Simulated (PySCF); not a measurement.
Relaxation of singlet ThCl₂

These are results of PBE0 in PySCF with Th Stuttgart RSC 1997 with ECP60, Cl def2-SVP; scalar-relativistic core potentials, no spin–orbit coupling; density-fitted integrals, not measurements. A (50,194) grid was used.

A hand-made linear start, of D∞h symmetry, held to at least that symmetry:

```xyz
3
charge 0 multiplicity 1, angstrom
Th    0.0000    0.0000    0.0000
Cl    0.0000    0.0000    2.7400
Cl    0.0000    0.0000   -2.7400
```

Optimiser trace:
```
step  E − E(last) (kJ/mol)  largest gradient (Eh/bohr)
   0                 43.11                     0.03920
   1                  9.42                     0.02080
   2                  1.10                     0.00822
   3                  0.03                     0.00120
   4                  0.00                     0.00006
```

It ends at D∞h with Th–Cl 2.543 Å (×2); Cl–Th–Cl 180.0°. A frequency run shows 2 imaginary modes (one degenerate set), down to 17i cm⁻¹, so it is a higher-order saddle point. Other isomers or separated fragments may lie lower.

Final geometry:
Z-matrix (Å, degrees; charge 0 multiplicity 1):
```
Th
Cl 1 2.5431
Cl 1 2.5431 2 180.00
```

Stability towards spin polarisation was not tested. With an element this heavy the missing spin–orbit coupling can shift these numbers.

The relaxation took 37 s on 2 threads of a shared Intel Xeon Platinum 8259CL @ 2.50GHz (Skylake/Cascade Lake) host, with 123 basis functions and 5 gradients; the process peaked at 0.83 GiB. Launch command: `OMP_NUM_THREADS=2 python axn.py task.json out`.
